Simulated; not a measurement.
All-electron atom: Pm14+ in [Kr] 4d10 5s1.

Method: Dirac Kohn-Sham, relativistic LDA (MacDonald-Vosko exchange, VWN5 correlation), spin-unpolarised, spherical densities, finite nucleus; Fermi nuclear charge, rms radius 4.962 fm; computed with a radial shooting solver on a logarithmic mesh with Libxc functionals.

Energy parts (hartree):
| part | energy |
|---|---|
| total | -9945.4137 |
| kinetic | 10723.1149 |
| electron-nucleus | -23822.4535 |
| Hartree | 3349.5796 |
| exchange-correlation | -195.6546 |

Orbitals (lengths in bohr, moments of r in powers of bohr; r(90%) holds 90 % of the orbital's charge):
| orbital | occ. | eigenvalue (hartree) | <r^4> | r(90%) | <1/r> |
|---|---|---|---|---|---|
| 1s1/2 | 2 | -1652.925 | 1.439e-06 | 0.0420 | 67.14 |
| 2s1/2 | 2 | -277.8556 | 0.0002319 | 0.154 | 15.93 |
| 2p1/2 | 2 | -263.9947 | 0.0001442 | 0.136 | 15.92 |
| 2p3/2 | 4 | -243.6330 | 0.0001841 | 0.145 | 14.26 |
| 3s1/2 | 2 | -68.96793 | 0.009168 | 0.383 | 5.786 |
| 3p1/2 | 2 | -62.96815 | 0.008398 | 0.376 | 5.706 |
| 3p3/2 | 4 | -58.86709 | 0.01008 | 0.393 | 5.288 |
| 3d3/2 | 4 | -48.34279 | 0.007450 | 0.366 | 5.163 |
| 3d5/2 | 6 | -47.45035 | 0.007883 | 0.371 | 5.058 |
| 4s1/2 | 2 | -21.71488 | 0.2075 | 0.832 | 2.474 |
| 4p1/2 | 2 | -19.38915 | 0.2308 | 0.856 | 2.382 |
| 4p3/2 | 4 | -18.42211 | 0.2710 | 0.891 | 2.246 |
| 4d3/2 | 4 | -14.53596 | 0.3437 | 0.950 | 2.067 |
| 4d5/2 | 6 | -14.35200 | 0.3599 | 0.961 | 2.035 |
| 5s1/2 | 1 | -9.64719 | 3.038 | 1.62 | 1.193 |

The highest occupied level is 5s1/2 at -262.51 eV. The density falls to 0.001 e/bohr^3 at r = 2.09 bohr. Summed over all electrons, <r^2> = 10.93 bohr^2, which gives a Langevin (diamagnetic) susceptibility term of -8.65 x 10^-6 cm^3/mol.

Time and hardware: the calculation behind this took 0.08 s on one thread (processor not recorded).
